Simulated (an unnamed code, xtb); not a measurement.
**Isomers of C5H5FS in order of energy**

4 gas-phase structures of C5H5FS, from a drawn sample of its isomers (lower ones may exist). Each was relaxed with GFN2-xTB; where two conformers were screened, the lower at r2SCAN-D4/def2-SVP is listed:

A. `Cc1sccc1F`, a singlet
B. `F[C@@H]1C=CC(=S)C1`, a singlet
C. `Cc1csc(F)c1`, a singlet
D. `FCc1ccsc1`, a singlet

Question: Make a reasoned guess at their ranking by r2SCAN-D4/def2-SVP single-point energy.

Answer: Calculated order at r2SCAN-D4/def2-SVP: A (0.0), D (3.9), C (4.4), B (13.3) kcal/mol. Less than 1 kcal/mol parts D and C, so the order within that pair means little.

Energies above the lowest of each column, in kcal/mol; the last columns are at PBE-D3(BJ)/def2-SVP geometries (a dash: not run or not comparable):

| structure | GFN2-xTB | HF/STO-3G | r2SCAN-D4/def2-SVP | PBE-D3(BJ)/def2-SVP | CCSD(T)/def2-SVP + ΔMP2/def2-TZVPP |
| --- | --- | --- | --- | --- | --- |
| A | 0.0 | 0.5 | 0.0 | 0.0 | 0.0 |
| D | 2.8 | 8.3 | 3.9 | 4.3 | 0.4 |
| C | 1.5 | 0.0 | 4.4 | 4.0 | 3.8 |
| B | 11.8 | 26.8 | 13.3 | 13.9 | – |

CCSD(T)/def2-SVP + ΔMP2/def2-TZVPP puts A lowest of those it was run on, with D within 1 kcal/mol; HF/STO-3G picks C. Some further structures that were screened fall inside this span and aren't listed. Flexible structures stand in one conformer each, not always the lowest. Frequencies (GFN2-xTB) were run for A, C, D alone. ΔMP2 is the change of the MP2 energy from the smaller to the larger basis.

Over these structures GFN2-xTB departs from r2SCAN-D4/def2-SVP by 0.8 kcal/mol on average once a common shift is removed. The r2SCAN-D4/def2-SVP energy: about 2.5 s on a shared host (unnamed code).

Hardware for the timed runs behind this: 2 threads of Arm Neoverse V2. The machines were shared with other jobs. The unnamed code was a development build.
